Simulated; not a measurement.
Q: Coherent X-ray form factor from a spherical all-electron density. Calculated with a radial shooting solver on a logarithmic mesh with Libxc functionals: scalar-relativistic Kohn-Sham, PW91, spin-polarised, spherical densities, finite nucleus; Fermi nuclear charge, rms radius of each element as measured or else 0.836 A^(1/3) + 0.57 fm.

| sin(theta)/lambda (1/angstrom) | f0 (electrons) |
|---|---|
| 0.05 | 83.653 |
| 0.1 | 80.226 |
| 0.15 | 75.910 |
| 0.2 | 71.552 |
| 0.25 | 67.476 |
| 0.3 | 63.716 |
| 0.4 | 56.956 |
| 0.5 | 51.048 |
| 0.6 | 45.962 |
| 0.8 | 37.929 |
| 1 | 31.817 |
| 1.25 | 25.775 |
| 1.5 | 21.203 |
| 2 | 15.841 |

The species is in the configuration that NIST lists as its ground one. Which atom or ion scatters so?

A: Neutral astatine, [Hg] 6p5. Extrapolating in s^2 from the first two rows gives f0(0) = 84.8, near the electron count 85; among species with that count, the fall with angle is slower the higher Z, and the table is that of Z = 85; from so few rows the species is fixed only to a neighbour or two.

Run time: the calculation behind this took 0.3 s on one thread of Arm Neoverse V2. The host was shared with other jobs, which can slow a run.
